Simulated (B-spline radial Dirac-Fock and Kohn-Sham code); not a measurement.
# Run log: Np⁺

ΔSCF core binding energies without Breit or QED terms, calculated with a radial finite-basis atomic code. Keys: rel is the Hamiltonian (dirac, or spin-free x2c and nr, where L3 and M5 stand for the whole 2p and 3d shells), method is hf or an exchange,correlation pair (spin-unpolarised, also for the hole states), nuc the nuclear model, radius_factor scales its radius, rmax is the box in bohr, h the logarithmic mesh step, order the B-spline order, points the quadrature points per cell, c_factor scales the speed of light, and damp, ndamp, maxit and tol steer the iteration. The run stops when the commutator error falls below 10·tol·max(1, Z/10), or the numerical noise floor, and the energy has settled to about 1e-8 Ha; the virial ratio is −V/T.

Input (task.json):

```json
{"items": [{"Z": 93, "q": 1, "cfg": [[1, 0, 2], [2, 0, 2], [2, 1, 6], [3, 0, 2], [3, 1, 6], [3, 2, 10], [4, 0, 2], [4, 1, 6], [4, 2, 10], [4, 3, 14], [5, 0, 2], [5, 1, 6], [5, 2, 10], [5, 3, 4], [6, 0, 2], [6, 1, 6], [6, 2, 1], [7, 0, 1]], "A": 237, "rrms": 5.7436, "do": "settings", "holes": ["K", "L3", "M5"],
  "settings": [{"rel": "dirac", "method": "hf", "nuc": "fermi", "radius_factor": 1.0, "rmax": 45.0, "h": 0.3, "order": 8, "points": 10, "c_factor": 1.0, "maxit": 60, "damp": 0.5, "ndamp": 3, "tol": 0.0001}]}]}
```

Command: `python xray2_run.py task.json out`

Ground-state iterations:

```
iter   energy (Ha)        error
   1   -28837.11734729  3.83e+00
   2   -28843.50049330  4.22e-01
   3   -28846.30013088  1.16e-01
   4   -28846.58076119  3.68e-02
   5   -28846.61437226  1.50e-02
   6   -28846.62023320  5.36e-03
   7   -28846.62062441  1.69e-03
   8   -28846.62069601  5.82e-04
   9   -28846.62070226  6.53e-05
  10   -28846.62070234  4.70e-06
```

The ground state converged in 10 iterations, with total energy -28846.62070 Ha, virial ratio 1.81350 and highest orbital energy -10.79 eV. ΔSCF binding energies: K (1s) 119441.0 eV, L3 (2p3/2) 17682.4 eV, M5 (3d5/2) 3685.3 eV.
